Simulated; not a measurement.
Isoelectronic series with 41 electrons, each ion in its NIST ground configuration. All-electron calculation, scalar-relativistic Kohn-Sham, PBE, spin-polarised, spherical densities, point nucleus; open shells are filled with parallel spins first (spin-orbit coupling, left out, can overturn this in heavy ions). Program: a radial shooting solver on a logarithmic mesh with Libxc functionals. Total energies (hartree) and orbital eigenvalues (eV) (* marks an orbital that is empty in some or all of the ions):

ion    configuration  E (hartree)      4d up     5s up*
Nb      [Kr] 4d4 5s1  -3819.72582    -3.7132    -4.4778
In8+        [Kr] 4d5  -5862.66906  -146.8648  -103.0951
La16+       [Kr] 4d5   -8400.0108  -418.2497  -287.4144
Tb24+       [Kr] 4d5  -11454.7231  -804.1966  -551.4192
Ta32+       [Kr] 4d5  -15058.8701  -1303.020  -897.0822
Ac48+       [Kr] 4d5  -24101.7768  -2640.353  -1852.966
Bk56+       [Kr] 4d5  -29679.4063  -3480.893  -2479.243
Db64+       [Kr] 4d5  -36107.8666  -4437.921  -3221.696

Estimate the row of Tl40+ ([Kr] 4d5).

Answer. E (hartree) -19255.2576; 4d up -1914.803; 5s up* -1328.746.

Run times: 9 timed runs behind this took 0.19 to 0.21 s of wall time each (median 0.2 s), on one thread (processor not recorded).
